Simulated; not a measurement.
The numbers below are computed, except where a source is named.
All-electron atom: Rg in [Rn] 5f14 6d10 7s1 (a chosen configuration; the ground configuration is not known).

Code: a radial shooting solver on a logarithmic mesh with Libxc functionals. Model: non-relativistic Kohn-Sham, PBE, spin-polarised, spherical densities, point nucleus; open shells are filled with parallel spins first (spin-orbit coupling, left out, can overturn this in heavy ions); relativity is left out, which matters for an element this heavy.

Energy parts (hartree):
| part | energy |
|---|---|
| total | -40081.5728 |
| kinetic | 40074.9359 |
| electron-nucleus | -95033.2388 |
| Hartree | 15468.9291 |
| exchange-correlation | -592.1990 |

Orbitals (lengths in bohr, moments of r in powers of bohr; r(max) is where P^2 peaks; r(90%) holds 90 % of the orbital's charge):
| orbital | occ. | eigenvalue (hartree) | <1/r> | r(max) | <r> | r(90%) |
|---|---|---|---|---|---|---|
| 1s up | 1 | -5451.681 | 110.4 | 0.009040 | 0.01361 | 0.0242 |
| 1s down | 1 | -5451.681 | 110.4 | 0.009040 | 0.01361 | 0.0242 |
| 2s up | 1 | -982.3189 | 26.39 | 0.04867 | 0.05656 | 0.0865 |
| 2s down | 1 | -982.3189 | 26.39 | 0.04867 | 0.05656 | 0.0865 |
| 2p up | 3 | -956.2670 | 26.45 | 0.03758 | 0.04759 | 0.0766 |
| 2p down | 3 | -956.2670 | 26.45 | 0.03758 | 0.04759 | 0.0766 |
| 3s up | 1 | -263.6337 | 10.57 | 0.1300 | 0.1388 | 0.202 |
| 3s down | 1 | -263.6336 | 10.57 | 0.1300 | 0.1388 | 0.202 |
| 3p up | 3 | -250.3485 | 10.54 | 0.1214 | 0.1311 | 0.194 |
| 3p down | 3 | -250.3485 | 10.54 | 0.1214 | 0.1311 | 0.194 |
| 3d up | 5 | -225.5082 | 10.52 | 0.09386 | 0.1127 | 0.173 |
| 3d down | 5 | -225.5082 | 10.52 | 0.09386 | 0.1127 | 0.173 |
| 4s up | 1 | -73.74683 | 4.967 | 0.2769 | 0.2868 | 0.406 |
| 4s down | 1 | -73.74672 | 4.967 | 0.2769 | 0.2868 | 0.406 |
| 4p up | 3 | -67.21082 | 4.902 | 0.2723 | 0.2837 | 0.406 |
| 4p down | 3 | -67.21070 | 4.902 | 0.2723 | 0.2837 | 0.406 |
| 4d up | 5 | -54.92090 | 4.779 | 0.2581 | 0.2749 | 0.403 |
| 4d down | 5 | -54.92081 | 4.779 | 0.2581 | 0.2749 | 0.403 |
| 4f up | 7 | -37.60154 | 4.601 | 0.2117 | 0.2534 | 0.383 |
| 4f down | 7 | -37.60147 | 4.601 | 0.2117 | 0.2534 | 0.383 |
| 5s up | 1 | -17.66241 | 2.446 | 0.5426 | 0.5619 | 0.787 |
| 5s down | 1 | -17.66223 | 2.446 | 0.5426 | 0.5619 | 0.787 |
| 5p up | 3 | -14.81392 | 2.364 | 0.5510 | 0.5754 | 0.812 |
| 5p down | 3 | -14.81372 | 2.364 | 0.5510 | 0.5754 | 0.812 |
| 5d up | 5 | -9.64073 | 2.189 | 0.5690 | 0.6080 | 0.873 |
| 5d down | 5 | -9.64047 | 2.189 | 0.5690 | 0.6080 | 0.873 |
| 5f up | 7 | -3.04805 | 1.848 | 0.6077 | 0.6984 | 1.05 |
| 5f down | 7 | -3.04773 | 1.848 | 0.6077 | 0.6984 | 1.05 |
| 6s up | 1 | -2.62699 | 1.094 | 1.101 | 1.192 | 1.68 |
| 6s down | 1 | -2.62688 | 1.094 | 1.101 | 1.192 | 1.68 |
| 6p up | 3 | -1.70791 | 0.9954 | 1.173 | 1.301 | 1.86 |
| 6p down | 3 | -1.70727 | 0.9962 | 1.173 | 1.300 | 1.86 |
| 6d up | 5 | -0.31841 | 0.7271 | 1.420 | 1.787 | 2.74 |
| 6d down | 5 | -0.31193 | 0.7335 | 1.417 | 1.768 | 2.70 |
| 7s up | 1 | -0.14733 | 0.3396 | 2.976 | 3.661 | 5.51 |
| 7s down | 0 | -0.12333 | 0.3422 | 2.961 | 3.634 | 5.45 |

The highest occupied level is 7s up at -4.009 eV. The electron density at the nucleus is 9.933e+05 e/bohr^3.

Run time: the calculation behind this took 0.41 s of wall time on one thread (processor not recorded).
